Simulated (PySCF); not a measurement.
Species: C2H2BF2O (charge +1).
Numbering: `[O+:1]#[C:2][CH2:3][B:4]([F:5])[F:6]` (hydrogens: H7, H8 on C3)

A GFN2-xTB structure was refined with PBE0-D3(BJ)/def2-SVP geometry optimisation, gas phase in PySCF 2.14.0. Its GFN2-xTB values:

```csv
coordinate,GFN2-xTB
O1≡C2,1.116 Å
C2–C3,1.371 Å
C3–B4,1.667 Å
C3–H7,1.102 Å
B4–F5,1.286 Å
O1–C2–C3,178.0°
C2–C3–B4,115.2°
C3–B4–F5,121.1°
C3–B4–F6,117.2°
F5–B4–F6,121.7°
C2–C3–B4–F5,-2°
```

Task: How do these coordinates change at the PBE0-D3(BJ)/def2-SVP level?

Result: 
| coordinate | PBE0-D3(BJ)/def2-SVP (Å or °) | change |
| --- | --- | --- |
| C2–C3 | 1.409 | +0.038 |
| C3–B4 | 1.633 | -0.034 |
| B4–F5 | 1.296 | +0.010 |
| C3–H7 | 1.110 | +0.008 |
| O1≡C2 | 1.118 | +0.002 |
| F5–B4–F6 | 124.7 | +3.0 |
| C2–C3–B4 | 112.9 | -2.3 |
| C3–B4–F5 | 118.9 | -2.2 |
| C3–B4–F6 | 116.4 | -0.8 |
| O1–C2–C3 | 178.3 | +0.3 |
| C2–C3–B4–F5 | 1 | +3 |

The energy falls by 6.1 kJ/mol over 6 energy and gradient evaluations, the largest force component goes from 0.0379 to 3.9e-04 Eh/bohr, and the atoms move by 0.048 Å rms after alignment. The bond that changes most is C2–C3 (ends: triply bonded carbon; sp3 carbon bound to boron), which lengthens by 0.038 Å. Bonds longer at the end by more than 0.005 Å: 5 of 7; shorter: 1. Rotational constants go from 8680, 2055, 1679 to 8639, 2103, 1710 MHz.

The run used 94 basis functions and 43 SCF cycles in all. The run took 16 s on one thread, Arm Neoverse V1 (shared host).

Stationary, but not proved a minimum.

Conformer computed: `[O+:1]#[C:2][CH2:3][B:4]([F:5])[F:6]`: C2–C3–B4–F5 1°.

One conformer stands for the species.
